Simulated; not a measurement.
Values are calculated unless marked as measured or tabulated.
Minus the highest occupied eigenvalue as an estimate of the ionisation energy, Pu40+ to Pu59+. The LB94 potential has the -1/r tail that LDA and GGA lack but no energy functional. Code: a radial shooting solver on a logarithmic mesh with Libxc functionals. Model: Dirac Kohn-Sham, LB94 model potential, spin-unpolarised, spherical densities, finite nucleus; open shells fill j = l - 1/2 first; Fermi nuclear charge, rms radius 5.8948 fm.

species,configuration,HOMO,-e(HOMO) (eV),<r> (bohr),"IE, NIST (eV)",kind
Pu40+,[Kr] 4d10 4f8,4f7/2,1841.7,0.309,1820,theory
Pu41+,[Kr] 4d10 4f7,4f7/2,1914.2,0.306,1890,theory
Pu42+,[Kr] 4d10 4f6,4f5/2,2004.6,0.299,1990,theory
Pu43+,[Kr] 4d10 4f5,4f5/2,2080.0,0.296,2070,theory
Pu44+,[Kr] 4d10 4f4,4f5/2,2156.4,0.293,2150,theory
Pu45+,[Kr] 4d10 4f3,4f5/2,2233.9,0.291,2230,theory
Pu46+,[Kr] 4d10 4f2,4f5/2,2312.5,0.288,2310,theory
Pu47+,[Kr] 4d10 4f1,4f5/2,2392.1,0.285,2390,theory
Pu48+,[Kr] 4d10,4d5/2,2769.4,0.312,2774,theory
Pu49+,[Kr] 4d9,4d5/2,2843.3,0.311,2844,theory
Pu50+,[Kr] 4d8,4d5/2,2917.9,0.309,2918,theory
Pu51+,[Kr] 4d7,4d5/2,2993.0,0.307,2997,theory
Pu52+,[Kr] 4d6,4d5/2,3068.8,0.305,3072,theory
Pu53+,[Kr] 4d5,4d5/2,3145.2,0.304,3146,theory
Pu54+,[Kr] 4d4,4d3/2,3289.8,0.294,3290,theory
Pu55+,[Kr] 4d3,4d3/2,3369.2,0.293,3366,theory
Pu56+,[Kr] 4d2,4d3/2,3449.3,0.291,3449,theory
Pu57+,[Kr] 4d1,4d3/2,3530.0,0.289,3527,theory
Pu58+,[Kr],4p3/2,3843.0,0.302,3836,theory
Pu59+,[Ar] 3d10 4s2 4p5,4p3/2,3921.3,0.301,3911,theory

Reference values: NIST Atomic Spectra Database (exp. = measured, semi-emp. = semi-empirical, theory = theoretical value adopted there). Spin polarisation and multiplet splitting are left out.

Beside tabulated values, note that spin-unpolarised runs miss the spin-polarisation part of the exchange energy of open shells.

Timing: 20 timed runs behind this took 0.09 to 0.13 s of wall time each (median 0.11 s), on one thread (processor not recorded).
